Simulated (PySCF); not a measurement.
Someone meant to run PySCF with MP2/STO-3G on C6H15N, charge +1, doublet, geometry from GFN2-xTB (a state made from the parent by changing its charge; the spin is typed, not shown lowest).

The PySCF input:
```python
from pyscf import gto, scf, mp

mol = gto.M(
    atom='''
C    -1.80130501    1.80164007   -0.21755686
C    -0.37807909    1.45575164   -0.61154771
N     0.17188018    0.25369209   -0.08105402
C    -0.46969837   -0.49782927    0.93582021
C    -1.17405420   -1.75169144    0.37252662
Cc     1.36671176   -0.24045159   -0.68704506
C     2.36503637   -0.89364577    0.26457200
H    -1.88986674    2.05490821    0.83671901
H    -2.11004005    2.67593324   -0.78474123
H    -2.49009737    0.99254479   -0.44616199
H    -0.29958589    1.41507651   -1.70811778
H     0.28091422    2.28943310   -0.31260215
H     0.27604111   -0.83450141    1.66167980
H    -1.20779993    0.12177877    1.44268188
H    -0.45562756   -2.43376419   -0.07230423
H    -1.91117249   -1.47416436   -0.37547853
H    -1.67932295   -2.26079944    1.18732880
H     1.08945335   -0.99206157   -1.44513313
H     1.84863727    0.58095424   -1.22485663
H     2.01253166   -1.84303755    0.65607984
H     3.28531844   -1.08488057   -0.28018911
H     2.59578693   -0.22590631    1.09185867
''',
    basis='sto-3g',
    charge=1,
    spin=1,
    verbose=4,
)

mf = scf.UHF(mol)
mf.kernel()

pt = mp.MP2(mf)
pt.kernel()
print('E(MP2) = %.10f' % pt.e_tot)
```

The log (banner, timings and long lists left out):

```
Traceback (most recent call last):
  File "input.py", line 3, in <module>
  File "site-packages/pyscf/gto/mole.py", line 119, in M
  File "site-packages/pyscf/gto/mole.py", line 2558, in build
  File "site-packages/pyscf/gto/mole.py", line 394, in format_atom
  File "site-packages/pyscf/gto/mole.py", line 394, in <listcomp>
  File "site-packages/pyscf/gto/mole.py", line 373, in str2atm
  File "site-packages/pyscf/data/elements.py", line 1218, in _atom_symbol
RuntimeError: Unsupported atom symbol CC
```

Problem. Why isn't this the intended calculation, and what should change?

Solution. The element symbol of atom 6 was typed as Cc. The program stops before any SCF cycle: `RuntimeError: Unsupported atom symbol CC`. Mend: type C.
```diff
     atom='''
-C    -1.80130501    1.80164007   -0.21755686
-C    -0.37807909    1.45575164   -0.61154771
-N     0.17188018    0.25369209   -0.08105402
-C    -0.46969837   -0.49782927    0.93582021
-C    -1.17405420   -1.75169144    0.37252662
-Cc     1.36671176   -0.24045159   -0.68704506
-C     2.36503637   -0.89364577    0.26457200
-H    -1.88986674    2.05490821    0.83671901
-H    -2.11004005    2.67593324   -0.78474123
-H    -2.49009737    0.99254479   -0.44616199
-H    -0.29958589    1.41507651   -1.70811778
-H     0.28091422    2.28943310   -0.31260215
-H     0.27604111   -0.83450141    1.66167980
-H    -1.20779993    0.12177877    1.44268188
-H    -0.45562756   -2.43376419   -0.07230423
-H    -1.91117249   -1.47416436   -0.37547853
-H    -1.67932295   -2.26079944    1.18732880
-H     1.08945335   -0.99206157   -1.44513313
-H     1.84863727    0.58095424   -1.22485663
-H     2.01253166   -1.84303755    0.65607984
-H     3.28531844   -1.08488057   -0.28018911
-H     2.59578693   -0.22590631    1.09185867
+C    -1.801305    1.801640   -0.217557
+C    -0.378079    1.455752   -0.611548
+N     0.171880    0.253692   -0.081054
+C    -0.469698   -0.497829    0.935820
+C    -1.174054   -1.751691    0.372527
+C     1.366712   -0.240452   -0.687045
+C     2.365036   -0.893646    0.264572
+H    -1.889867    2.054908    0.836719
+H    -2.110040    2.675933   -0.784741
+H    -2.490097    0.992545   -0.446162
+H    -0.299586    1.415077   -1.708118
+H     0.280914    2.289433   -0.312602
+H     0.276041   -0.834501    1.661680
+H    -1.207800    0.121779    1.442682
+H    -0.455628   -2.433764   -0.072304
+H    -1.911172   -1.474164   -0.375479
+H    -1.679323   -2.260799    1.187329
+H     1.089453   -0.992062   -1.445133
+H     1.848637    0.580954   -1.224857
+H     2.012532   -1.843038    0.656080
+H     3.285318   -1.084881   -0.280189
+H     2.595787   -0.225906    1.091859
 ''',
```
The mended run converges to -287.10557 Eh.
